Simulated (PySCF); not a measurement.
```xyz
10

N     -1.3960    -0.7987    -0.0695
Si    -0.0124     0.1033    -0.5539
N      1.3904    -0.8003    -0.1306
N      0.0091     1.5719     0.3437
H     -2.0535    -0.3763     0.5668
H     -1.8356    -1.4648    -0.6823
H      2.2596    -0.6909    -0.6255
H      1.2758    -1.7329     0.2337
H      0.8183     1.7877     0.9039
H     -0.4557     2.4010     0.0136
```

Charge 0, multiplicity 2.

### Question
Give the Mulliken and meta-Löwdin atomic charges from TPSSh-D3(BJ)/def2-TZVP // CAM-B3LYP-D3(BJ)/def2-TZVP (PySCF).

### Answer

| atom | Mulliken (e) | meta-Löwdin (e) |
|---|---|---|
| N1 | -0.60 | -0.74 |
| Si2 | 0.39 | 0.81 |
| N3 | -0.60 | -0.74 |
| N4 | -0.60 | -0.74 |
| H5 | 0.24 | 0.23 |
| H6 | 0.23 | 0.23 |
| H7 | 0.23 | 0.23 |
| H8 | 0.24 | 0.23 |
| H9 | 0.24 | 0.23 |
| H10 | 0.23 | 0.23 |
